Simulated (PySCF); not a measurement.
Computed with B3LYP-D3(BJ)/def2-TZVP // BP86-D3(BJ)/def2-SVP run with PySCF. Isolated molecules, 0 K electronic values unless said otherwise. One relaxed conformer stands for a flexible species; it need not be the lowest. B3LYP has the VWN-RPA correlation part, as in Gaussian. 

Reference species: [Ti(F)4] (neutral, multiplicity 1).

```yaml
HOMO: -12.23 eV
HOMO–LUMO gap: 8.68 eV
charge on the central atom (Mulliken): 1.67 e
coordination_number: 4
```

After one change: the HOMO increases by 4.12 eV; the HOMO–LUMO gap falls by 3.08 eV; the charge on the central atom (Mulliken) decreases by 0.30 e; the coordination number hardly moves.

Task: What was changed between the two runs? The new species is one of these.
A. [Ti(F)2(CH3)2]
B. [Ti(F)(CH3)3]
C. [Ti(F)3(CH3)]
D. [Ti(CH3)4]

Result: A, [Ti(F)2(CH3)2]
